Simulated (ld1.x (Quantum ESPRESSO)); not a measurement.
**iron PAW: all-electron and pseudo phase curves**

Fe, PAW, made with ld1.x (Quantum ESPRESSO) 7.5 (PBEsol, scalar-relativistic). Core [Ne], reference 3s2 3p6 3d6.5 4s1.5 4p0. Waves: 3s (bound): rcut 1.10, rcutus 1.20 bohr; 4s (bound): rcut 1.10, rcutus 1.20 bohr; 3p (bound): rcut 1.20, rcutus 1.60 bohr; 4p (bound, empty): rcut 1.20, rcutus 1.60 bohr; 3d (bound): rcut 1.50, rcutus 1.90 bohr; 3d channel at 2.3 Ry: rcut 1.50, rcutus 1.90 bohr. Local part: all-electron potential smoothed inside 0.95 bohr (lloc = -2). Core correction: a·sin(br)/r model core, default radius (core density twice the valence density). Augmentation charge: BESSEL, radius 1.25 bohr.

The phase is arctan(r·u′/u) with u = r·R(r), unwrapped; energies in Ry, scanned from -9 to 5 Ry. A pole is an energy at which the radial function vanishes at the test radius. The pseudo phase is shifted by a multiple of π to meet the all-electron one at the reference energy, and phase errors are pseudo minus all-electron; the curves can meet again beyond the range given. Levels narrower than the energy grid can be missing from the lists of poles.

| channel | radius (bohr) | reference energy (Ry) | poles, all-electron | poles, pseudo | unbroken range about the reference energy with phases within 0.05 rad | phase error 1 Ry above the reference energy (rad) |
| --- | --- | --- | --- | --- | --- | --- |
| s | 2.06 | -0.35 | -6.66, 4.37 | -6.66, 4.40 | the whole range | +0.000 |
| p | 2.06 | -0.08 | -4.12 | -4.12, -0.48, 1.93 | -0.3 to 0.2 | -0.864 |
| d | 2.06 | -0.40 | -0.01 | -0.01 | the whole range | -0.001 |

The ghost test of this file was not conclusive. Its overlap operator is not positive definite in a basis up to 400 Ry (lowest eigenvalue s -0.10, p -35.63), so the file is unfit for use: the generalised eigenproblem breaks down once the basis is large enough, and its test numbers describe a broken file.

Phases in the p channel:

```
E (Ry)  all-electron  pseudo
 -9.00         1.400   4.544
 -8.76         1.397   4.541
 -8.52         1.394   4.539
 -8.28         1.391   4.536
 -8.04         1.387   4.533
 -7.80         1.384   4.530
 -7.56         1.380   4.526
 -7.32         1.376   4.522
 -7.08         1.372   4.519
 -6.84         1.367   4.514
 -6.60         1.362   4.509
 -6.36         1.356   4.504
 -6.12         1.349   4.498
 -5.88         1.341   4.490
 -5.64         1.331   4.481
 -5.40         1.319   4.470
 -5.16         1.302   4.454
 -4.92         1.275   4.429
 -4.68         1.218   4.376
 -4.44         0.974   4.146
 -4.20        -1.427   1.716
 -3.96        -1.683   1.466
 -3.72        -1.742   1.410
 -3.48        -1.773   1.382
 -3.24        -1.794   1.363
 -3.00        -1.812   1.347
 -2.76        -1.829   1.334
 -2.52        -1.845   1.320
 -2.28        -1.861   1.307
 -2.04        -1.879   1.293
 -1.80        -1.899   1.278
 -1.56        -1.921   1.261
 -1.32        -1.945   1.242
 -1.08        -1.974   1.222
 -0.84        -2.009   1.203
 -0.60        -2.050   1.218
 -0.36        -2.102  -2.173
 -0.12        -2.167  -2.167
  0.12        -2.251  -2.266
  0.36        -2.364  -2.451
  0.60        -2.519  -2.814
  0.84        -2.731  -3.447
  1.08        -3.010  -4.048
  1.32        -3.332  -4.380
  1.56        -3.640  -4.559
  1.80        -3.890  -4.668
  2.04        -4.075  -4.744
  2.28        -4.210  -4.802
  2.52        -4.309  -4.850
  2.76        -4.384  -4.893
  3.00        -4.443  -4.933
  3.24        -4.490  -4.973
  3.48        -4.529  -5.014
  3.72        -4.561  -5.058
  3.96        -4.588  -5.107
  4.20        -4.612  -5.162
  4.44        -4.633  -5.227
  4.68        -4.652  -5.306
  4.92        -4.668  -5.402
```

The run behind this took 2.5 s of wall time on one thread (processor not recorded).
